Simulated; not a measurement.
Reactions of C$_{2}$H$_{6}$BF, SMILES `CB(C)F`.

Gas-phase electronic energies from the program, PBE0-D4/def2-TZVP geometries. CBS: MP2 limit from def2 TZ/QZ plus the TZ coupled-cluster correction, frozen cores. This one scheme is used for every species, atoms too. DFT in def2-TZVPP. No spin–orbit coupling; open shells (•) take unrestricted orbitals. Spin–orbit coupling would lower the free atoms: a little for B, C, F. Bonds to Se are less sure, by a few kJ/mol each and by 10 to 20 or more in all where they break to atoms, as the def2 sets lack core-valence functions. Scalar relativity is left out up to krypton. One conformer a species, not always the lowest.

```tsv
reaction	PBE-D4 (eV)	ωB97X-V (eV)	PBE0-D4 (eV)	r2SCAN-D4 (eV)
`CB(C)F` + `[OH]`• → `[CH2]B(C)F`• + H₂O	-0.98	-0.82	-0.87	-0.92
`CB(C)F` + `O=CO` → `CB(C)OC=O` + H–F	0.52	0.52	0.50	0.54
`CB(C)F` + H₂Se → `CB(F)[SeH]` + CH₄	-0.71	-0.63	-0.68	-0.70
`CB(C)F` → `C[B]C`• + F•	7.50	7.48	7.30	7.31
`CB(C)F` + `CCO` → `CCOB(C)F` + CH₄	-1.47	-1.51	-1.48	-1.55
`CB(C)F` + CH₃SH → `CSB(C)C` + H–F	0.51	0.67	0.54	0.62
`CB(C)F` → B• + 2 C• + F• + 6 H•	42.34	41.67	41.84	41.88
`CB(C)F` → `CBCF`	2.56	2.57	2.60	2.65
`CB(C)F` + `O[SiH3]` → `CB(F)O[SiH3]` + CH₄	-1.41	-1.47	-1.44	-1.50
`CB(C)F` + H₂ → `CBC` + H–F	1.43	1.45	1.39	1.51
```

Question: Give the CCSD(T)/CBS values in the same order. (Best estimate.)

Answer: The calculation gave: -0.96, 0.41, -0.69, 7.54, -1.53, 0.54, 41.55, 2.65, -1.48, 1.38 eV.

Largest T1 diagnostic: 0.016, for `O=CO`.

Wall times of runs on species here (2 to 14 atoms): PBE-D4/def2-TZVPP single point (20 runs), 0.1 to 3.3 s each on 2 to 4 threads, plus one NVIDIA H100 GPU for one of the runs; PBE0-D4/def2-TZVP vibrational analysis (19 runs), 0.15 s to 5.2 min each on 2 to 4 threads. They ran on various AMD EPYC, Arm Neoverse and Intel Xeon processors (where recorded). Some hosts and some GPUs were shared with other jobs. The program was a development build.
